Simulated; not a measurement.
Harmonic frequencies (cm⁻¹) at PBE0-D4/def2-TZVP from the program: 49, 122, 309, 459, 558, 669, 705, 834, 904, 933, 1375, 1782, 2249, 2264, 2858.

Each molecule was computed in one conformer, which needn't be the lowest.

Task: Which molecule is it?
A. `O=C[SiH2]Cl`
B. `Cl[SiH]1CO1`
C. `ClC1O[SiH2]1`
D. `CO[Si]Cl`

Result: A.

Wall times of runs on species here: PBE0-D4/def2-TZVP vibrational analysis (4 runs), 76 to 99 s each. They ran on 2 threads of various AMD EPYC and Arm Neoverse processors (where recorded). Some shared hosts; development build.
